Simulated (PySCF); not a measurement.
diethyl sulfide (C4H10S), singlet, at a GFN2-xTB geometry. Base run: TPSS/6-31G (PySCF).

Here is a job for PySCF.
```python
from pyscf import gto, scf, dft

mol = gto.M(
    atom='''
C     2.560674   -0.007758   -0.238388
C     1.106354    0.249564   -0.581266
S     0.038049   -0.224781    0.829016
C    -1.553893    0.475589    0.276743
C    -2.192962   -0.315920   -0.848776
H     2.850209    0.567661    0.637580
H     3.196552    0.277998   -1.074003
H     2.716776   -1.061996   -0.022780
H     0.930353    1.308383   -0.777189
H     0.803100   -0.338536   -1.448012
H    -1.375110    1.512437   -0.011201
H    -2.182656    0.457998    1.166380
H    -2.314895   -1.355578   -0.554183
H    -1.582153   -0.278953   -1.748084
H    -3.171995    0.098226   -1.082633
''',
    basis='6-31g',
    charge=0,
    spin=0,
    verbose=4,
)

mf = dft.RKS(mol)
mf.xc = 'tpss'
mf.kernel()
```

The base run was repeated with changes; each row names its change, and settings that it needs were set with it.

```json
[
 {"change": "base", "ΔE vs base (kcal/mol)": "0.000", "<S^2>": "0.000", "SCF cycles": "10", "dipole (D)": "1.95"},
 {"change": "charge = 2; multiplicity = 1", "ΔE vs base (kcal/mol)": "[?]", "<S^2>": "0.000", "SCF cycles": "15", "dipole (D)": "-"},
 {"change": "charge = -1; multiplicity = 2; reference = restricted open-shell", "ΔE vs base (kcal/mol)": "80.2", "<S^2>": "0.750", "SCF cycles": "14", "dipole (D)": "-"},
 {"change": "charge = 0; multiplicity = 3", "ΔE vs base (kcal/mol)": "129.7", "<S^2>": "2.002", "SCF cycles": "12", "dipole (D)": "1.98"},
 {"change": "charge = 0; multiplicity = 5", "ΔE vs base (kcal/mol)": "310.6", "<S^2>": "6.003", "SCF cycles": "13", "dipole (D)": "1.41"},
 {"change": "charge = 1; multiplicity = 4", "ΔE vs base (kcal/mol)": "[?]", "<S^2>": "[?]", "SCF cycles": "17", "dipole (D)": "-"},
 {"change": "charge = 1; multiplicity = 2", "ΔE vs base (kcal/mol)": "191.4", "<S^2>": "0.752", "SCF cycles": "12", "dipole (D)": "-"},
 {"change": "reference = unrestricted", "ΔE vs base (kcal/mol)": "0.000", "<S^2>": "0.000", "SCF cycles": "11", "dipole (D)": "1.95"},
 {"change": "charge = -1; multiplicity = 2", "ΔE vs base (kcal/mol)": "80.0", "<S^2>": "0.751", "SCF cycles": "13", "dipole (D)": "-"},
 {"change": "charge = 0; multiplicity = 3; reference = restricted open-shell", "ΔE vs base (kcal/mol)": "130.0", "<S^2>": "2.000", "SCF cycles": "11", "dipole (D)": "1.98"}
]
```

**Question.** What belongs in the gaps?

**Answer.** 
- charge = 2; multiplicity = 1, ΔE vs base (kcal/mol): 561.4
- charge = 1; multiplicity = 4, ΔE vs base (kcal/mol): 363.7
- charge = 1; multiplicity = 4, <S^2>: 3.753

Open shells are given as the SCF converged; they aren't shown to be the lowest states, and a large step between rows can be another state.

All states are at the same geometry, so the differences are vertical. Another spin state of an ion may lie lower. Anions depend strongly on diffuse functions, and one that lies above the neutral species isn't bound at this level. A row whose <S^2> is well above S(S+1) is a mixture of spin states.
